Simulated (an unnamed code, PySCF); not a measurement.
Gas-phase reaction (SMILES): o1[si]2o[si]1=2 + 6 [H][H] (H2) -> 2 O (H2O) + 2 [SiH4] (SiH4); energy of full hydrogenation.

Structures are relaxed separately at B3LYP-D3(BJ)/def2-TZVP in the unnamed code. Valence correlation only, unless marked. Spin-orbit coupling is left out. Non-relativistic. Basis-set limits of correlation are two-point, X^-3; Hartree-Fock from the larger set. Unstable Hartree-Fock reference: o1[si]2o[si]1=2. Thermal terms are rigid-rotor harmonic-oscillator values from B3LYP-D3(BJ) frequencies (PySCF) at 298.15 K and 1 atm. 1 Eh = 627.5095 kcal/mol.

| species | E, CCSD(T)/CBS(cc-pV(T+d)Z,cc-pV(Q+d)Z) (unnamed code) (Eh) | E, r2SCAN-D4/def2-TZVPD (unnamed code + dftd4) (Eh) | H - E (Eh) | G - E (Eh) |
|---|---|---|---|---|
| o1[si]2o[si]1=2 | -728.58649 | -729.48983 | 0.01346 | -0.01730 |
| [H][H] (H2) | -1.17450 | -1.17100 | 0.01336 | -0.00144 |
| O (H2O) | -76.37426 | -76.42298 | 0.02495 | 0.00353 |
| [SiH4] (SiH4) | -291.45815 | -291.85367 | 0.03520 | 0.01198 |

Question: Work out ΔE and ΔH, ΔG, ΔS and the equilibrium constant at 298.15 K at the first level, then ΔH at the second.

Answer: 
1. ΔE = [2×(-76.37426) + 2×(-291.45815)] - [(-728.58649) + 6×(-1.17450)] = -0.03133 Eh = -19.7 kcal/mol at CCSD(T)/CBS(cc-pV(T+d)Z,cc-pV(Q+d)Z).
2. The terms H - E add up to 0.02668 Eh, so ΔH = (-0.03133 + (0.02668))×627.5095 = -2.9 kcal/mol.
3. The terms G - E add up to 0.05696 Eh, so ΔG = 16.1 kcal/mol, and ΔS = (0.02668 - (0.05696))×627509.5/298.15 = -63.7 cal/(mol K).
4. log10 K = -ΔG/(RT ln 10) = -11.8, with RT ln 10 = 1.3642 kcal/mol.
5. At r2SCAN-D4/def2-TZVPD the same steps give ΔE = -23.5 and ΔH = -6.8 kcal/mol, a shift of -3.9 from the first level.
6. These values are not checked against measurement here, since the tables used lack a sound gas-phase enthalpy of formation for at least one species.
